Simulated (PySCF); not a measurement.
# Fine-structure interval along the 17-electron series

Calculated with PySCF 2.14 and a two-component X2C-1e Hamiltonian (Gaussian nucleus, no Breit or QED terms), each ion in its own even-tempered basis scaled to its charge; GMP2 freezes 1s2 and drops the highest virtual spinors. Values in cm⁻¹.

```json
{"ion": "Es⁸²⁺", "configuration": "[Ne] 3s2 3p5", "GHF (screened spin-orbit)": "12130000", "GMP2 (screened spin-orbit)": "12130000", "GHF (bare spin-orbit)": "12445000"}
{"ion": "Fm⁸³⁺", "configuration": "[Ne] 3s2 3p5", "GHF (screened spin-orbit)": "12791000", "GMP2 (screened spin-orbit)": "12790000", "GHF (bare spin-orbit)": "13122000"}
{"ion": "Md⁸⁴⁺", "configuration": "[Ne] 3s2 3p5", "GHF (screened spin-orbit)": "13485000", "GMP2 (screened spin-orbit)": "13484000", "GHF (bare spin-orbit)": "13833000"}
```

Between Z = 99 and Z = 101 the GHF (bare spin-orbit) value grows as Z to the power 5.29.
